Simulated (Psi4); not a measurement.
I (SMILES [I]), doublet (core potentials on I).

Psi4 was given this input:
```
memory 2 GB

molecule {
0 2
  I     0.00000000    0.00000000    0.00000000
}

set basis def2-svp
set reference uks

energy('r2scan')
print_variables()
```

Q: What total energy does R2SCAN/def2-SVP give?

A: -297.785644 Ha

Q: What is the computed <S^2> (R2SCAN/def2-SVP)?

A: 0.752

These values belong to the state on which the SCF converged, which isn't shown to be the lowest.
